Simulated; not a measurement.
Vertical singlet–triplet gap (eV) of eight silicon and germanium compounds: PBE beside CAM-B3LYP, computed with an electronic-structure code for isolated molecules in the bases named; differences from unrounded values. The eight are the first of their class met in an unordered collection, after screening for sound electronic states; none was chosen by its value. Functionals give these values as differences of separate SCF runs (ΔSCF), EOM-CCSD as a root; each molecule has one DFT geometry for both levels.

```csv
molecule,basis,CAM-B3LYP,PBE,difference
"C3H5FSi, SMILES FC=C=C[SiH3]",def2-SVPD,4.04,3.87,-0.17
"C₃H₇NSi, SMILES C#CCN[SiH3]",def2-SVPD,5.48,5.12,-0.37
"C2H6F2Si, SMILES C[Si@H](F)CF",def2-TZVPD,7.16,6.33,-0.83
"C2H10N2Si2, SMILES N[Si@@H]1C[SiH2]CN1",def2-SVPD,5.91,5.27,-0.64
"C2H9FOSi2, SMILES CO[Si@H](F)[SiH2]C",def2-SVPD,6.20,5.54,-0.65
"CH₇NOSi, SMILES C[Si@H](N)O",def2-TZVPD,6.16,5.72,-0.44
"C3H5FOSi, SMILES O[Si@@H](C#C)CF",def2-TZVPD,5.00,4.85,-0.15
"CH₁₁NSi₃, SMILES C[SiH2]N[SiH2][SiH3]",def2-SVPD,5.47,4.69,-0.78
```

PBE lies below CAM-B3LYP in 8 and above it in 0 of the eight; the mean signed difference is -0.50 and the largest -0.83 eV.
